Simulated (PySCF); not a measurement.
**Static response to an electric field**

C2H5F3SSi.
Structure used (GFN2-xTB), in Å, numbered top down from 1:
```xyz
12
C2H5F3SSi angstrom
F     -1.131    0.436    1.859
C     -1.740    0.314    0.675
F     -3.049    0.289    0.896
F     -1.476    1.441   -0.002
S     -1.217   -1.177   -0.216
C      0.574   -1.100    0.103
Si     1.433    0.502   -0.512
H      0.948   -1.967   -0.438
H      0.721   -1.284    1.166
H      0.850    0.853   -1.802
H      2.846    0.143   -0.624
H      1.242    1.550    0.486
```

Level: B3LYP/def2-SVPD (PySCF), static field, nuclei fixed, core orbitals frozen in the response. The polarisability tensor in these axes (au):

```
x   86.42  2.37 -4.46
y    2.37 72.97  0.98
z   -4.46  0.98 66.28
```

Problem. Give the principal values, the mean and the anisotropy Δα = √{½[(α1 − α2)² + (α2 − α3)² + (α1 − α3)²]}.

Solution. Principal values 65.06, 72.93 and 87.67 au; mean 75.22 au = 11.15 Å³ = 12.40 × 10⁻⁴⁰ C²·m²/J; Δα = 19.88 au (26 % of the mean).

Problem. What is the dipole moment, and where does it point?

Solution. (2.02, -0.98, -0.35) D, 2.27 D in size, pointing from the negative to the positive side. Measured along this direction, the outermost atoms are F3 at the negative end and H11 at the positive end.

Problem. What would n − 1 = 2πNα be for an ideal gas of these molecules at 400 K and 1 atm, electronic part alone?

Solution. N = p/kT = 1.8347 × 10¹⁹ cm⁻³, so n − 1 = 2π × N × 11.15 × 10⁻²⁴ cm³ = 1285 × 10⁻⁶ at long wavelengths.

Problem. Rayleigh depolarisation ratio (linearly polarised light, static tensor)?

Solution. ρ = 3Δα²/(45ᾱ² + 4Δα²) = 1185.1/(254632 + 1580.1) = 0.00463.

Problem. What are the principal values of the traceless quadrupole moment, Θ = ½Σq(3rr − r²1), about the centre of nuclear charge?

Solution. -1.91, -1.32, 3.23 D·Å. The values depend on the origin, since the dipole doesn't vanish. The electronic extent ⟨r²⟩ about the same centre is 1105 bohr², a root-mean-square distance of 2.04 Å for the 74 electrons.

Problem. Find the Langevin capture rate constant for NO+ (29.998 u) meeting this molecule (145.983 u), k = 2.342 × 10⁻⁹ cm³/s × √(α in Å³ / reduced mass in u).

Solution. The reduced mass is 24.88 u, so k = 1.57 × 10⁻⁹ cm³/s. The formula leaves out the permanent dipole, which adds to the capture rate.

Problem. Along which axes do the principal values lie, and how far do the nuclei extend along each?

Solution. Largest value along (0.97, 0.14, -0.20), where the nuclei span 6.00 Å; middle along (-0.10, 0.97, 0.21), 3.65 Å; least along (0.22, -0.19, 0.96), 3.21 Å. The response follows the extents in order.

One conformer (not necessarily the lowest) at the GFN2-xTB geometry, without solvent, vibrations or thermal averaging.

Time and hardware: the TDDFT B3LYP/def2-SVPD run behind this (12 atoms in its input) took 48 s of wall time on one thread of Arm Neoverse V1, with a peak memory of 0.82 GiB. The host was shared with other jobs, which can slow a run.
